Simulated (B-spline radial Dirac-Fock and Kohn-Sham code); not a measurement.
These are calculated numbers from a radial finite-basis atomic code; the model is Dirac-Fock (average of configuration) total-energy differences with a finite nucleus, the Breit interaction including its frequency dependence, and self-energy and vacuum-polarisation corrections. Free atoms and ions in their tabulated ground configurations, energies from the vacuum level.

Q: Order these levels by binding energy, lowest first.
A. Ra⁵⁺ 5d3/2
B. Ac⁶⁺ 6p
C. Te⁺ 4s
D. Db⁴⁺ 6p1/2
E. Rh⁵⁺ 4d
F. Lr³⁺ 6s

A: E (77.93 eV), B (81.95 eV), D (102.0 eV), F (106.7 eV), A (132.4 eV), C (197.1 eV).

Q: Order these levels by binding energy, lowest first.
A. Pu³⁺ 5p1/2
B. Lu⁵⁺ 4p3/2
C. Ho²⁺ 4d3/2
D. Ga⁴⁺ 3s
E. Mo⁵⁺ 3d5/2
F. Pr²⁺ 4p3/2

A: C (192.4 eV), D (232.2 eV), F (243.9 eV), E (306.8 eV), A (319.4 eV), B (451.2 eV).

Q: Order these levels by binding energy, lowest first.
A. Os⁷⁺ 4p3/2
B. Sg⁵⁺ 4f5/2
C. Es⁵⁺ 4f5/2
D. Md⁷⁺ 4f5/2
E. Gd⁶⁺ 4s
F. Rn⁶⁺ 4p3/2

A: E (486.0 eV), A (589.6 eV), C (642.2 eV), D (744.5 eV), B (851.7 eV), F (878.0 eV).

Q: Order these levels by binding energy, lowest first.
A. I⁶⁺ 2s
B. Bk 3d3/2
C. Hs⁵⁺ 3d3/2
D. Pd⁴⁺ 2s
E. Th⁵⁺ 3p3/2
F. Ac²⁺ 3p3/2

A: D (3682.8 eV), F (3945.2 eV), E (4112.9 eV), B (4359.1 eV), A (5283.1 eV), C (6020.7 eV).
